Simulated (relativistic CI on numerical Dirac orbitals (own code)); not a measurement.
# What each ingredient does to the levels of Og68+

Base calculation: Dirac-Coulomb-Breit CI, KLI orbitals optimised for each configuration, a model potential for QED, unscaled Slater integrals.

Configuration list (outside the closed core [Ar] 3d10): 4s2 4p6 4d10 4f4, 4s2 4p6 4d9 4f5, 4s2 4p6 4d10 4f3 5s, 4s2 4p5 4d10 4f5, 4s2 4p6 4d10 4f2 5s2, 4s2 4p6 4d10 4f3 5p, 4s2 4p6 4d9 4f4 5s, 4s2 4p6 4d10 4f2 5s 5p, 4s 4p6 4d10 4f5, 4s2 4p6 4d9 4f3 5s2, 4s2 4p6 4d10 4f3 5d, 4s2 4p6 4d10 4f2 5s 5d, 4s2 4p6 4d10 4f2 5p2, 4s2 4p6 4d10 4f3 5f, 4s2 4p6 4d10 4f3 5g, 4s2 4p6 4d10 4f2 5p 5d, 4s2 4p6 4d10 4f3 6s, 4s2 4p5 4d10 4f3 5s2, 4p6 4d10 4f6, 4s2 4p6 4d10 4f3 6d. Levels of other configurations are missing.

Variants: (1) one mean potential for all configurations. Shifts of the energy above 4s2 4p6 4d10 4f4 3H_4, in cm⁻¹, for the lowest level and the first level of each name with at least 55 % of one term (blank where a level changes its place among those of its configuration and J or its character, or is not in the variant):

```
                 Level     Base  Δ(1)
 4s2 4p6 4d10 4f4 3H_4        0     0
 4s2 4p6 4d10 4f4 3P_0   220602    +9
 4s2 4p6 4d10 4f4 5I_5   424318  -267
 4s2 4p6 4d10 4f4 5I_6   881850  -531
 4s2 4p6 4d10 4f4 5F_2   954011  -526
 4s2 4p6 4d10 4f4 3M_9   969785  -541
 4s2 4p6 4d10 4f4 3P_1   972571  -528
 4s2 4p6 4d10 4f4 3L_8   978657  -543
4s2 4p6 4d10 4f4 1N_10  1032337  -547
 4s2 4p6 4d10 4f4 5D_0  1114686  -522
```

At this charge energies of transitions that change n are usually good to better than 1 %, and those within a shell (Δn = 0) to a few per cent.

Ionisation energy from the two ground configurations alone: base 4799.51 eV.

LS names give the leading component of a level, which can be under half, so a name can repeat, a term be missing and a line seem to break the LS rules.

Cost: of two timed runs behind this, the shorter took 10 s of wall time and the longer 11 s, on one thread (processor not recorded).
